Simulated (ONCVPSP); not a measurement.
# PBE ONCV dataset for Pt (Z = 78), scalar-relativistic all-electron reference.

platinum (Pt), optimised norm-conserving Vanderbilt (ONCV), made with ONCVPSP 4.0.1 (PBE, scalar-relativistic). Core [Kr] 4d10 4f14, reference 5s2 5p6 5d9 6s0.5 (charge +0.5). Waves: 5s+6s: rc 1.60 bohr, ncon 3, nbas 7, qcut 7.7 1/bohr, 2 projectors; 5p: rc 1.05 bohr, ncon 3, nbas 7, qcut 6.5 1/bohr, 2 projectors, debl 1.4 Ha; 5d: rc 1.60 bohr, ncon 4, nbas 7, qcut 5.8 1/bohr, 2 projectors, debl 1.7 Ha. Local part: polynomial inside 0.90 bohr (lpopt 5, dvloc0 0 Ha). Core correction: Teter function, fcfact 3.75, rcfact 1.65.

In the p channel the program set the typed energies aside and used -2.205, 0.250 Ha.

All-electron outer shells of the reference configuration (PBE, scalar-relativistic, ld1.x):

| shell | level (eV) | outermost node (bohr) | outermost maximum (bohr) |
| --- | --- | --- | --- |
| 5s | -105.78 | 0.49 | 0.87 |
| 4f | -74.01 | – | 0.38 |
| 5p | -60.01 | 0.53 | 0.98 |
| 5d | -10.08 | 0.57 | 1.26 |
| 6s | -9.16 | 1.14 | 2.35 |

Results:

```
Ghost test                 : ghosts flagged at negative energy: s at -50.8 eV; GHOST(+) flagged for p at 296.9 eV; a true bound ghost makes a file unfit for plane-wave use
Largest excitation error   : -98 meV (all-electron minus pseudo) for 5s2 5p5 5d9 6s1, out of 4 test configurations
rms error of d²Exc/dni dnj : 6.76 mHa without and 2.57 mHa with the model core
```

Generation and tests took about 3.2 s on one core of a shared server CPU.
